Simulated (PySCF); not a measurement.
Input for PySCF:
```python
from pyscf import gto, scf

mol = gto.Mole()
mol.atom = '''
    Cl    1.366389   -1.147306   -0.082551
    C    -0.000000    0.000000   -0.000000
    Cl    0.623634    1.673005   -0.047743
    Cl   -1.088535   -0.269518   -1.390178
    Cl   -1.352231   -0.384271    2.280709
'''
mol.basis = '6-31g'
mol.charge = 1
mol.spin = 1
mol.verbose = 4
mol.build()

mf = scf.UHF(mol)
mf.kernel()
mo_i, mo_e, stable_i, stable_e = mf.stability(internal=True, external=True, return_status=True, nroots=6, tol=1e-6)
print('internally stable:', stable_i, ' externally stable:', stable_e)
if not stable_i:
    umf = mf.copy()
    umf.scf_summary = {}
    umf.kernel(umf.make_rdm1(mo_i, mf.mo_occ))
```

The energies, charges and <S^2> asked for below are those of the first SCF solution, before the stability analysis.

Give the number of basis functions at the level HF/6-31G (PySCF).

61

Give the Mulliken (on the basis functions themselves) charges in atom order at the level HF/6-31G.

Cl1 0.49, C2 -0.61, Cl3 0.49, Cl4 0.49, Cl5 0.12

Predict the <S^2> from HF/6-31G.

0.765

What HOMO energy does HF/6-31G give?

-16.49 eV

What total energy does HF/6-31G give?

-3750.132587 Ry

Give the nuclear repulsion energy at the level HF/6-31G.

392.7085 Eh

These values belong to the first SCF solution, which is not the lowest: it is internally unstable. Following the instability lowers the total energy from -1875.0663 to -1875.1281 Eh, and <S^2> becomes 1.645, a strongly spin-contaminated state.

Roughly what does it cost on one core?

around 12 core-seconds (rough).
